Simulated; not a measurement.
Reaction (ligand exchange at the Sn–N bond): `C[NH][SnH3]` + `N=C=O` → `O=C=[N][SnH3]` + CH₃NH₂

Isolated molecules relaxed with PBE0-D4/def2-TZVP; ΔE leaves out vibrations. CCSD(T)/CBS is the MP2 limit (def2-TZVPP, def2-QZVPP) plus CCSD(T) − MP2 in def2-TZVPP, frozen cores. This one scheme is used for every species. Functionals use def2-TZVPP. HSE06 is defined as in plane-wave codes. def2 core potentials past Kr. For Sn outer-core shells are correlated without core-valence functions, which leaves a few kJ/mol of doubt a bond. One conformer a species, not always the lowest.

| level | ΔE (kcal/mol) | difference from CCSD(T)/CBS |
| --- | --- | --- |
| PBE0-D4 | -14.1 | 0.1 |
| r2SCAN0-D4 | -14.9 | -0.7 |
| HSE06-D4 | -14.1 | 0.1 |
| ωB97X-V | -14.8 | -0.6 |
| ωB97M-V | -14.4 | -0.2 |
| revPBE | -13.3 | 0.9 |
| BLYP | -13.6 | 0.6 |
| HSE06 | -14.4 | -0.2 |
| BHLYP | -16.6 | -2.4 |
| LC-ωPBE | -15.1 | -0.9 |
| CCSD(T)/def2-SVP | -14.9 | -0.7 |
| HF/def2-TZVPP | -19.5 | -5.3 |
| CCSD/def2-TZVPP | -15.4 | -1.2 |
| SCS-MP2/def2-QZVPP | -15.2 | -1.0 |
| HF/CBS(def2) | -19.6 | -5.4 |
| CCSD/CBS(def2) | -14.9 | -0.7 |
| CCSD(T)/CBS | -14.2 | 0 |

Largest T1 diagnostic among the species: 0.018.

From r2SCAN to r2SCAN0 (25 % exact exchange), in def2-TZVPP and without D4, ΔE moves by −1.2 kcal/mol. The D4 term adds +0.7 kcal/mol with B3LYP and +0.4 kcal/mol with PBE0; it sums over pairs of atoms, weighted by their polarisabilities, and B3LYP, whose exchange is more repulsive, gets the larger term.

B3LYP here is the variant with VWN-RPA as its local correlation; programs differ in this.

CCSD(T)/CBS has its own doubt, a few kJ/mol and more with outer-core shells, so smaller differences from it don't rank the levels.

Wall times of runs on species here (4 to 10 atoms): PBE0-D4/def2-TZVPP single point (4 runs), 1.1 to 2.8 s each; wB97X-V/def2-TZVPP single point (4 runs), 3.2 to 7.5 s each; MP2/def2-QZVPP single point (3 runs), 4.9 to 19 s each; PBE0-D4/def2-TZVP vibrational analysis (4 runs), 16 s to 2.1 min each. They ran on 2 to 4 threads of Arm Neoverse V2 (where recorded). Some hosts were shared with other jobs. The program was a development build.
